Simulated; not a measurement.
Reactions of F$_{2}$H$_{5}$NSi$_{2}$, SMILES `N[SiH](F)[SiH2]F`.

Calculated with an electronic-structure code (gas phase, PBE0-D4/def2-TZVP geometries, no zero-point term in ΔE). CCSD(T)/CBS is the MP2 limit (def2-TZVPP, def2-QZVPP) plus CCSD(T) − MP2 in def2-TZVPP, frozen cores. This one scheme is used for every species. DFT in def2-TZVPP. For Ge outer-core shells are correlated without core-valence functions, which leaves a few kJ/mol of doubt a bond. Scalar relativity is left out up to krypton. Each species was taken in one conformer, which may not be the lowest.

```
                                                                   reaction  CCSD(T)/CBS(def2) (kJ/mol)
                        `N[SiH](F)[SiH2]F` + NH₃ → `N[SiH](N)F` + `F[SiH3]`                         -92
   `N[SiH](F)[SiH2]F` + `N[SiH](N)O` → `N[Si@H](O)N[Si@@H](N)F` + `F[SiH3]`                           ?
                     `N[SiH](F)[SiH2]F` + CH₃SH → `CS[SiH](N)F` + `F[SiH3]`                         -87
     `N[SiH](F)[SiH2]F` + `O=CO[SiH3]` → `O=C(O[SiH3])[SiH2]F` + `N[SiH2]F`                          -7
   `N[SiH](F)[SiH2]F` + `N[SiH](O)S` → `N[Si@H](F)S[Si@@H](N)O` + `F[SiH3]`                        -102
        `N[SiH](F)[SiH2]F` + `[OH][GeH3]` → `F[SiH2][O][GeH3]` + `N[SiH2]F`                        -153
                   `N[SiH](F)[SiH2]F` + `O=CO` → `O=CO[SiH2]F` + `N[SiH2]F`                           ?
                   `N[SiH](F)[SiH2]F` + `C#CO` → `C#CO[SiH2]F` + `N[SiH2]F`                        -128
`N[SiH](F)[SiH2]F` + orthosilicic acid → `O[Si](O)(O)O[SiH2]F` + `N[SiH2]F`                        -150
          `N[SiH](F)[SiH2]F` + dimethylamine → `CN(C)[SiH](N)F` + `F[SiH3]`                           ?
```

Q: Fill in the missing values. (An estimate is asked.)

A: The calculation gave: `N[SiH](F)[SiH2]F` + `N[SiH](N)O` → `N[Si@H](O)N[Si@@H](N)F` + `F[SiH3]`: -108.1 kJ/mol; `N[SiH](F)[SiH2]F` + `O=CO` → `O=CO[SiH2]F` + `N[SiH2]F`: -115.9 kJ/mol; `N[SiH](F)[SiH2]F` + dimethylamine → `CN(C)[SiH](N)F` + `F[SiH3]`: -95.3 kJ/mol.

Largest T1 diagnostic: 0.016, for `O=CO`.

Wall times of runs on species here (4 to 15 atoms): PBE0-D4/def2-TZVPP single point (23 runs), 0.35 to 20 s each on 2 to 4 threads, plus one NVIDIA H100 GPU for 4 of the runs; PBE0-D4/def2-TZVP vibrational analysis (16 runs), 7.5 s to 4.3 min each on 2 to 4 threads. They ran on various AMD EPYC, Arm Neoverse and Intel Xeon processors (where recorded). Some hosts and some GPUs were shared, so the times are rough. The program was a development build.
